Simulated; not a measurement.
Reactions of C$_{4}$H$_{7}$Al (`C[C]1([AlH2])C=C1`).

Computed with an electronic-structure code on PBE0-D4/def2-TZVP structures; ΔE is electronic, products minus reactants. CCSD(T)/CBS adds triple-zeta CCSD(T) − MP2 to the extrapolated MP2 energy (def2 sets, frozen cores). This one scheme is used for every species. Functionals use def2-TZVPP. Each species was taken in one conformer, which may not be the lowest.

```csv
reaction,CCSD(T)/CBS(def2) (kJ/mol)
`C[C]1([AlH2])C=C1` + `N=C(F)Cl` → `N=[C](F)[AlH2]` + `CC1(Cl)C=C1`,?
`C[C]1([AlH2])C=C1` + H–F → `CC1(F)C=C1` + `[AlH3]`,?
`C[C]1([AlH2])C=C1` + `CBC` → `C[B](C)[AlH2]` + `CC1C=C1`,24
`C[C]1([AlH2])C=C1` + `C[SiH2][AlH][AlH2]` → `C[SiH2][Al]([AlH2])[AlH2]` + `CC1C=C1`,-35
`C[C]1([AlH2])C=C1` + `NCN` → `NC[NH][AlH2]` + `CC1C=C1`,-116
`C[C]1([AlH2])C=C1` + `CB[SiH2][SiH2]Cl` → `CB[SiH2][SiH2][AlH2]` + `CC1(Cl)C=C1`,94
`C[C]1([AlH2])C=C1` + `CCO` → `CC[O][AlH2]` + `CC1C=C1`,-155
```

(1) Fill in the missing values. (Best estimate.)

Largest T1 diagnostic: 0.014, for `N=[C](F)[AlH2]`.

Answers

(1) The calculation gave: `C[C]1([AlH2])C=C1` + `N=C(F)Cl` → `N=[C](F)[AlH2]` + `CC1(Cl)C=C1`: -44.9 kJ/mol; `C[C]1([AlH2])C=C1` + H–F → `CC1(F)C=C1` + `[AlH3]`: +31.6 kJ/mol.

Wall times of runs on species here (2 to 15 atoms): PBE0-D4/def2-TZVPP single point (18 runs), 0.15 to 6.5 s each; PBE0-D4/def2-TZVP vibrational analysis (16 runs), 1.2 s to 6.2 min each. They ran on 2 to 4 threads of various AMD EPYC, Arm Neoverse and Intel Xeon processors (where recorded). Some hosts were shared, and the program was a development build.
